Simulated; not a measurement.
Born–Oppenheimer molecular dynamics of GeH2OS (5 atoms, charge 0, multiplicity 1). It starts at the highest image of a converged band, a first-order saddle point between two minima.

Method: RKS r2SCANh/def2-SVPD.

| Quantity | Value |
| --- | --- |
| ensemble | NVE (velocity Verlet) |
| time step | 0.5 fs |
| steps asked | 200 |
| starting velocities drawn for | 100 K |
| seed | 5678 |

Frames 1 fs apart, positions in Å, forces in eV/Å.

Velocities at 40.0 fs (Å/ps):

```
O 0.24 -3.12 4.61
Ge 0.24 -0.27 -3.59
S -2.70 2.15 4.44
H -35.10 3.92 -38.79
H 99.66 -3.19 83.26
```

```xyz
5
Properties=species:S:1:pos:R:3:forces:R:3 time_fs=40.0 energy_less_start_eV=-1.114 T=2972
O -1.290 -0.630 0.414 -1.08 -0.60 -0.09
Ge -0.075 0.629 0.254 -1.49 -0.50 2.00
S 1.784 0.046 -0.113 1.54 0.16 -0.65
H -1.127 -1.575 0.381 0.32 -0.11 -0.46
H -0.968 1.264 1.383 0.71 1.05 -0.79
5
Properties=species:S:1:pos:R:3:forces:R:3 time_fs=41.0 energy_less_start_eV=-1.106 T=2953
O -1.290 -0.633 0.418 -1.15 0.10 -0.04
Ge -0.075 0.629 0.250 -1.61 -0.56 2.26
S 1.782 0.049 -0.108 1.74 0.09 -0.76
H -1.160 -1.572 0.340 0.42 -0.52 -0.51
H -0.865 1.266 1.462 0.60 0.89 -0.95
5
Properties=species:S:1:pos:R:3:forces:R:3 time_fs=42.0 energy_less_start_eV=-1.098 T=2930
O -1.291 -0.636 0.423 -1.11 0.31 0.01
Ge -0.075 0.628 0.247 -1.70 -0.58 2.52
S 1.780 0.051 -0.104 1.92 0.01 -0.86
H -1.190 -1.573 0.294 0.43 -0.43 -0.53
H -0.756 1.276 1.532 0.47 0.69 -1.14
5
Properties=species:S:1:pos:R:3:forces:R:3 time_fs=43.0 energy_less_start_eV=-1.082 T=2889
O -1.292 -0.639 0.427 -1.02 0.03 -0.02
Ge -0.075 0.628 0.244 -1.76 -0.57 2.76
S 1.779 0.053 -0.100 2.08 -0.07 -0.96
H -1.215 -1.579 0.243 0.40 0.12 -0.45
H -0.643 1.292 1.591 0.30 0.49 -1.33
5
Properties=species:S:1:pos:R:3:forces:R:3 time_fs=44.0 energy_less_start_eV=-1.049 T=2804
O -1.294 -0.642 0.432 -0.93 -0.41 -0.15
Ge -0.076 0.627 0.242 -1.75 -0.53 2.95
S 1.778 0.055 -0.097 2.21 -0.15 -1.05
H -1.236 -1.584 0.188 0.37 0.80 -0.26
H -0.527 1.314 1.638 0.11 0.29 -1.49
5
Properties=species:S:1:pos:R:3:forces:R:3 time_fs=45.0 energy_less_start_eV=-1.003 T=2686
O -1.297 -0.646 0.436 -0.85 -0.69 -0.31
Ge -0.076 0.627 0.240 -1.70 -0.47 3.08
S 1.778 0.057 -0.093 2.31 -0.23 -1.13
H -1.254 -1.581 0.130 0.37 1.27 -0.04
H -0.411 1.338 1.670 -0.12 0.12 -1.60
5
Properties=species:S:1:pos:R:3:forces:R:3 time_fs=46.0 energy_less_start_eV=-0.959 T=2572
O -1.300 -0.649 0.441 -0.77 -0.65 -0.41
Ge -0.077 0.626 0.238 -1.60 -0.42 3.14
S 1.778 0.059 -0.090 2.37 -0.31 -1.21
H -1.269 -1.566 0.072 0.36 1.38 0.12
H -0.295 1.363 1.687 -0.37 -0.01 -1.64
5
Properties=species:S:1:pos:R:3:forces:R:3 time_fs=47.0 energy_less_start_eV=-0.924 T=2482
O -1.304 -0.653 0.445 -0.68 -0.29 -0.40
Ge -0.079 0.625 0.237 -1.46 -0.36 3.13
S 1.780 0.061 -0.088 2.40 -0.39 -1.27
H -1.280 -1.538 0.015 0.35 1.14 0.15
H -0.183 1.389 1.689 -0.61 -0.10 -1.61
5
Properties=species:S:1:pos:R:3:forces:R:3 time_fs=48.0 energy_less_start_eV=-0.893 T=2403
O -1.308 -0.658 0.448 -0.57 0.27 -0.24
Ge -0.080 0.625 0.236 -1.30 -0.31 3.05
S 1.782 0.063 -0.086 2.40 -0.46 -1.33
H -1.287 -1.499 -0.041 0.33 0.65 0.02
H -0.076 1.413 1.675 -0.85 -0.15 -1.51
5
Properties=species:S:1:pos:R:3:forces:R:3 time_fs=49.0 energy_less_start_eV=-0.860 T=2317
O -1.312 -0.662 0.452 -0.45 0.79 -0.04
Ge -0.082 0.624 0.236 -1.12 -0.28 2.90
S 1.785 0.065 -0.084 2.36 -0.54 -1.37
H -1.291 -1.454 -0.096 0.28 0.16 -0.17
H 0.022 1.436 1.646 -1.06 -0.14 -1.32
5
Properties=species:S:1:pos:R:3:forces:R:3 time_fs=50.0 energy_less_start_eV=-0.824 T=2225
O -1.317 -0.665 0.456 -0.33 1.03 0.02
Ge -0.083 0.623 0.235 -0.94 -0.27 2.69
S 1.788 0.067 -0.083 2.28 -0.60 -1.40
H -1.293 -1.407 -0.153 0.22 -0.07 -0.23
H 0.110 1.458 1.605 -1.24 -0.08 -1.07
5
Properties=species:S:1:pos:R:3:forces:R:3 time_fs=51.0 energy_less_start_eV=-0.786 T=2127
O -1.321 -0.668 0.459 -0.20 0.90 -0.22
Ge -0.085 0.622 0.236 -0.76 -0.29 2.42
S 1.792 0.068 -0.082 2.18 -0.66 -1.42
H -1.293 -1.361 -0.212 0.14 0.03 -0.01
H 0.186 1.478 1.554 -1.36 0.03 -0.76
```

Of the whole run (100 fs, mean temperature of the second half 2504 K): The conserved energy stayed within 0.23 meV per atom of its start (net change -0.15 meV per atom), so the integration is sound. The system heated up, since it started high on the potential surface and ran downhill. A run of 0.1 ps of so small a system gives no equilibrium averages. The orbitals stay closed-shell, which can raise the energy where a bond breaks towards radicals; this wasn't checked here.

The run took 9.5 min on 2 threads of Arm Neoverse V2, on a shared host, peak memory 0.24 GiB.
